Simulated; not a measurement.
Results of a calculation; reference values are marked as such.
Ionisation ladder of plutonium, from Pu LXIX to Pu XCI (ions without a valid solution omitted). Each ion is in the ground configuration listed by NIST, and IE = E(next ion) - E(this ion). Level of theory: scalar-relativistic Kohn-Sham, SCAN, spin-polarised, spherical densities, finite nucleus; open shells are filled with parallel spins first (spin-orbit coupling, left out, can overturn this in heavy ions); meta-GGA in the generalised Kohn-Sham scheme; Fermi nuclear charge, rms radius 5.8948 fm (a radial shooting solver on a logarithmic mesh with Libxc functionals).

| species | configuration | IE, Delta-SCF (eV) | -e(HOMO) (eV) | HOMO |
|---|---|---|---|---|
| Pu LXIX | [Ar] 3d8 | 8267.3 | 8186.6 | 3d down |
| Pu LXX | [Ar] 3d7 | 8439.6 | 8358.9 | 3d down |
| Pu LXXI | [Ar] 3d6 | 8611.7 | 8531.1 | 3d down |
| Pu LXXII | [Ar] 3d5 | 8850.8 | 8766.4 | 3d up |
| Pu LXXIII | [Ar] 3d4 | 9031.0 | 8946.3 | 3d up |
| Pu LXXIV | [Ar] 3d3 | ? | 9126.5 | 3d up |
| Pu LXXV | [Ar] 3d2 | 9391.6 | 9306.8 | 3d up |
| Pu LXXVI | [Ar] 3d1 | ? | 9487.0 | 3d up |
| Pu LXXVII | [Ar] | 10540.8 | 10469.3 | 3p |
| Pu LXXVIII | [Ne] 3s2 3p5 | 10698.9 | 10628.4 | 3p down |
| Pu LXXIX | [Ne] 3s2 3p4 | 10853.4 | 10784.6 | 3p down |
| Pu LXXX | [Ne] 3s2 3p3 | 11074.5 | 11000.5 | 3p up |
| Pu LXXXI | [Ne] 3s2 3p2 | 11235.8 | 11162.5 | 3p up |
| Pu LXXXII | [Ne] 3s2 3p1 | 11392.8 | 11321.5 | 3p up |
| Pu LXXXV | [Ne] | ? | 27445 | 2p |
| Pu LXXXVI | [He] 2s2 2p5 | 28077 | 27878 | 2p down |
| Pu LXXXVII | [He] 2s2 2p4 | 28493 | 28301 | 2p down |
| Pu LXXXVIII | [He] 2s2 2p3 | ? | 28897 | 2p up |
| Pu LXXXIX | [He] 2s2 2p2 | 29548 | 29341 | 2p up |
| Pu XC | [He] 2s2 2p1 | 29974 | 29774 | 2p up |
| Pu XCI | [He] 2s2 | 34250 | 34102 | 2s |

Estimate the withheld Delta-SCF values.

Answer. Pu LXXIV: 9211.3 eV (NIST 9310); Pu LXXVI: 9571.7 eV (NIST 9700); Pu LXXXV: 27646 eV (NIST 26480); Pu LXXXVIII: 29107 eV (NIST 27840).

Timing: 23 timed runs behind this took 0.08 to 0.18 s of wall time each (median 0.13 s), on one thread (processor not recorded).
